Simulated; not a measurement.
Valence configurations of Po IV. Method: scalar-relativistic Kohn-Sham, r2SCAN, spin-polarised, spherical densities, finite nucleus; open shells are filled with parallel spins first (spin-orbit coupling, left out, can overturn this in heavy ions); meta-GGA in the generalised Kohn-Sham scheme; Fermi nuclear charge, rms radius 5.5628 fm; computed with a radial shooting solver on a logarithmic mesh with Libxc functionals. Energies are relative to [Hg] 6p1; eigenvalues in eV for spin up.

\begin{tabular}{lrrrrrr}
valence & E (eV) & moment (Bohr magnetons) & e(4f) & e(5d) & e(6p) & e(6s) \\ \hline
[Hg] 6p1 & 0.000 & 1 & -204.36 & -63.075 & -30.525 & -44.565 \\
[Xe] 4f14 5d9 6s2 6p2 & 33.321 & 3 & -211.57 & -68.760 & -33.052 & -47.851 \\
[Xe] 4f12 5d9 6s2 6p4 & 430.28 & 5 & -257.97 & -84.249 & -37.248 & -53.969 \\
[Xe] 4f12 5d9.5 6s1.5 6p4 & 414.88 & 5 & -255.02 & -82.167 & -36.918 & -53.390 \\
[Xe] 4f13.5 5d10 6s2 6p1.5 & 89.105 & 2 & -215.64 & -66.865 & -31.954 & -46.419 \\
[Xe] 4f14 5d9 6s1 6p3 & 44.010 & 5 & -213.05 & -70.304 & -34.488 & -49.587 \\
[Xe] 4f14 5d10 6s1 6p2 & 11.322 & 3 & -205.97 & -64.765 & -32.304 & -46.614 \\
[Xe] 4f12.5 5d10 6s2 6p2.5 & 280.87 & 4 & -238.62 & -74.536 & -34.579 & -49.946 \\
[Xe] 4f12.5 5d9 6s2 6p3.5 & 323.18 & 5 & -246.12 & -80.305 & -36.410 & -52.627 \\
[Xe] 4f12.5 5d8 6s2 6p4.5 & 369.31 & 5 & -253.66 & -86.016 & -37.795 & -54.885 \\
\end{tabular}

NIST lists [Hg] 6p1 as the ground configuration; this level of theory agrees among the configurations tried. The energies are those of spherical high-spin densities, not of single terms.

Run times: 10 timed runs behind this took 0.35 to 0.37 s of wall time each (median 0.36 s), on one thread (processor not recorded).
